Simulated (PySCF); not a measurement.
# C₆ coefficients of unlike pairs at TPSSh

Calculated with PySCF 2.14 from the dipole response of each species, C₆(A,B) = (3/π) ∫ α_A(iu) α_B(iu) du, in atomic units, from isotropic polarisabilities. For ions this is the dispersion term alone; charge-induced terms of lower order in 1/R come first.

```tsv
species	configuration	basis	relativity	α (bohr³)	C₆ (like pair)
Ar²⁺	[Ne] 3s2 3p4 (3P)	dyall-av3z (19s12p3d2f)	none	4.750	16.86
O⁺	[He] 2s2 2p3 (4S)	aug-cc-pwCVTZ (7s6p4d2f)	none	2.675	5.302
Fr⁺	[Rn] (1S)	aug-cc-pVDZ-X2C (9s8p6d1f)	spin-free X2C	16.38	116.9
Mn	[Ar] 3d5 4s2 (6S)	def2-TZVPPD (6s6p4d2f1g)	none	82.17	790.8
```

**Question.** Estimate C₆ for Fr⁺ with Ar²⁺.

**Answer.** The integral gives 42.76. The combination rule 2 C_A C_B / (C_A α_B/α_A + C_B α_A/α_B) gives 42.84 and the geometric mean 44.41.

No spin-orbit coupling is included.

The other pairs:

```csv
pair,C₆
"Mn, O⁺",47.56
"Mn, Ar²⁺",85.22
"Fr⁺, O⁺",23.73
"Mn, Fr⁺",259.7
"O⁺, Ar²⁺",9.435
```
